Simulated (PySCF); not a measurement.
Compound: trans-Zr(NCMe)2Cl4, C4H6Cl4N2Zr (singlet state).
Cartesian coordinates in Å at the PBE0-D3(BJ)/def2-SVP level; atoms count from 1:
```
atom  x, y, z in Å
Zr1   -0.0669    0.0069    0.0023
N2    -0.0520    0.0601    2.3053
C3    -0.0090    0.1175    3.4543
C4     0.0501    0.2055    4.8945
H5     1.1000    0.2864    5.2119
H6    -0.3982   -0.6917    5.3445
H7    -0.4973    1.0976    5.2314
N8    -0.0505   -0.0695   -2.2986
C9    -0.0189   -0.1291   -3.4478
C10    0.0345   -0.2115   -4.8885
H11   -0.7059    0.4713   -5.3288
H12   -0.1903   -1.2407   -5.2037
H13    1.0406    0.0627   -5.2369
Cl14   2.2965   -0.2970   -0.3285
Cl15  -2.4244    0.3041   -0.3545
Cl16   0.2324    2.3732    0.3095
Cl17  -0.3693   -2.3461    0.3939
```

The closed-shell ground state was solved at several levels (PySCF, density fitting, gas phase). Atoms past krypton carry effective core potentials; spin–orbit coupling is left out.

```json
{"level": "wB97X-D/pcSseg-1 (def2-TZVP on Zr)", "basis functions": "268", "HOMO (eV)": "-9.23", "LUMO (eV)": "-0.49", "gap (eV)": "8.74", "dipole (D)": "0.36"}
{"level": "PBE0/pcSseg-1 (def2-TZVP on Zr)", "basis functions": "268", "HOMO (eV)": "-7.36", "LUMO (eV)": "-2.15", "gap (eV)": "5.21", "dipole (D)": "0.36"}
```

Task: What might PBE0/def2-SVPD (310 basis functions) give for the same quantities?

Result: HOMO -7.38 eV, LUMO -2.16 eV, gap 5.22 eV, dipole 0.35 D.

Task: How far do the dipole and the HOMO energy spread over the levels?

Result: The dipole runs from 0.35 to 0.36 D (mean 0.35 D) and the HOMO from -9.23 to -7.36 eV.

Wall time of the runs with 17 atoms in the input: PBE0/pcSseg-1 Zr:def2-TZVP NMR shielding, 1.8 min; wB97X-D/pcSseg-1 Zr:def2-TZVP NMR shielding, 1.9 min; TDDFT PBE0/def2-SVPD, 2.8 min. They ran on one thread of Arm Neoverse V2. The times give a sense of scale, and aren't a controlled comparison. The hosts were shared, so the times are rough.
